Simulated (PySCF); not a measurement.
# How methods differ on the ionisation energy of Lr⁵⁸⁺

Lr⁵⁸⁺ [Kr] 4d9 (2D) → Lr⁵⁹⁺ [Kr] 4d8 (3F), as a difference of total energies. Calculation: PySCF 2.14, in an even-tempered Gaussian basis (18 s from 8.6 bohr⁻², ratio 2.5; 14 p from 11 bohr⁻², ratio 2.5; 8 d from 11 bohr⁻², ratio 2.5; 4 f from 54 bohr⁻², ratio 2.7; 3 g from 80 bohr⁻², ratio 2.7); scalar relativity by spin-free X2C-1e. The calculations carry no spin-orbit coupling.

```json
{"method": "UHF", "ionisation energy (eV)": "3861.1"}
{"method": "B3LYP", "ionisation energy (eV)": "3862.4"}
{"method": "TPSS", "ionisation energy (eV)": "3861.7"}
```

Spin-orbit coupling is strong in these open shells (close to jj coupling). The scalar numbers leave it out and a first-order estimate fails, so it can dominate the gap to the real levels.

Breit and QED terms and the two-electron picture change are absent.

For comparison: 3821 ± 6 eV (theoretical estimate listed by NIST; NIST Atomic Spectra Database, ionization energies).
